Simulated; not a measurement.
Results of a calculation; reference values are marked as such.
Species: Mt. Configuration: [Rn] 5f14 6d7 7s2 (a chosen configuration; the ground configuration is not known). Code: a radial shooting solver on a logarithmic mesh with Libxc functionals. Model: scalar-relativistic Kohn-Sham, PBE, spin-unpolarised, spherical densities, finite nucleus; Fermi nuclear charge, rms radius 6.02 fm (estimated from 0.836 A^(1/3) + 0.57 fm); hard spherical wall at 12 bohr.

Normalised radial functions P(r) = r R(r), r in bohr:

```
   r/bohr * 5d, o 6p (the largest magnitude, 1.49, reaches the edge; | marks zero, & curves that meet)
 0.002318                             &
  0.00272                             &
 0.003192                             *o
 0.003746                             *o
 0.004396                             *o
   0.0052                             *o
 0.006102                             *o
 0.007161                             * o
 0.008404                             * o
 0.009862                             * o
  0.01157                             |* o
  0.01369                             |* o
  0.01607                             |*  o
  0.01885                             | * o
  0.02212                             |  *o
  0.02596                             |   &
  0.03071                             |  o *
  0.03604                             | o    *
  0.04229                             |o      *
  0.04963                            o|         *
  0.05825                           o |          *
  0.06835                         o   |          *
  0.08086                        o    |          *
  0.09488                        o    |       *
   0.1113                          o  |   *
   0.1307                           * o
   0.1533                     *       |  o
   0.1799               *             |     o
   0.2129             *               |      o
   0.2498               *             |    o
   0.2931                      *      |o
    0.344                        o    |  *
   0.4037                   o         |             *
   0.4775                   o         |                      *
   0.5604                       o     |                          *
   0.6576                             |o                        *
   0.7718                             |        o           *
   0.9057                             |              *o
    1.063                             |        *         o
    1.257                             |   *              o
    1.475                             | *             o
    1.731                             |*         o
    2.032                             *      o
    2.384                             *   o
    2.798                             * o
     3.31                             *o
    3.884                             &
    4.558                             &
    5.349                             &
    6.277                             &
    7.366                             &
    8.714                             &
    10.23                             &
       12                             &
```

5d: eigenvalue -231.25 eV, 2 radial nodes at r = 0.124, 0.327 bohr, <r> = 0.625 bohr, 90 % of the charge inside 0.902 bohr. 6p: eigenvalue -50.613 eV, 4 radial nodes at r = 0.0471, 0.133, 0.299, 0.647 bohr, <r> = 1.26 bohr, 90 % of the charge inside 1.80 bohr.

Time and hardware: the calculation behind this took 0.16 s on one thread (processor not recorded).
